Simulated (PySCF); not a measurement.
A geometry optimisation on `Brc1ccsc1`.

Computed with LC-wPBE/6-31G* geometry optimisation, gas phase (PySCF 2.14.0). Start geometry: GFN2-xTB. A driver script takes a list of jobs; this job's settings line and coordinates (Å) are shown.

Input:
```
{"job": {"xc": "LC-wPBE", "basis": "6-31G*", "grid": 1, "kind": "geom"}, "charge": 0, "multiplicity": 1}
Br     2.397264    -1.325949    -0.395748
C      0.833473    -0.300002    -0.112624
C     -0.465239    -0.862585    -0.120222
C     -1.414596     0.076998     0.108086
S     -0.743823     1.644975     0.332835
C      0.847659     1.038591     0.118379
H     -0.658200    -1.905756    -0.288736
H     -2.476577    -0.053845     0.159341
H      1.693600     1.693566     0.173511
```

Output:
```
step   0  E = -3125.63865889  max force = 0.013113
step   1  E = -3125.63924479  max force = 0.003030
step   2  E = -3125.63926938  max force = 0.000925
step   3  E = -3125.63927837  max force = 0.000448
step   4  E = -3125.63928072  max force = 0.000160
optimisation converged
```

Energies in Eh; «max force» is the largest Cartesian gradient component in Eh/bohr.

Task: Give the first gradient maximum in eV/Å.

Result: With 1 Eh/bohr = 51.422 eV/Å, 0.674 eV/Å.

Summary of the converged run: final energy -3125.63928 Eh after 4 steps; dipole 1.33 D.

Task: Give the final coordinates.

Result: 0.012 Å rms from the input after alignment:
```
atom  x, y, z in Å
Br1    2.3955   -1.3375   -0.2146
C2     0.8429   -0.3058   -0.0561
C3    -0.4665   -0.8684   -0.0824
C4    -1.4187    0.0903    0.0453
S5    -0.7424    1.6537    0.1943
C6     0.8494    1.0436    0.0891
H7    -0.6671   -1.9267   -0.1918
H8    -2.4920   -0.0448    0.0588
H9     1.7074    1.6996    0.1366
```

Hardware: an Intel Xeon at 2.50 GHz with one thread, no GPU, shared host with 64 logical CPUs at a one-minute load of 52. Cost: 2.6 min wall, 2.3 min CPU, 0.60 GiB resident at most.
Labels such as C1 count atoms from 1, the log's own numbers from 0.
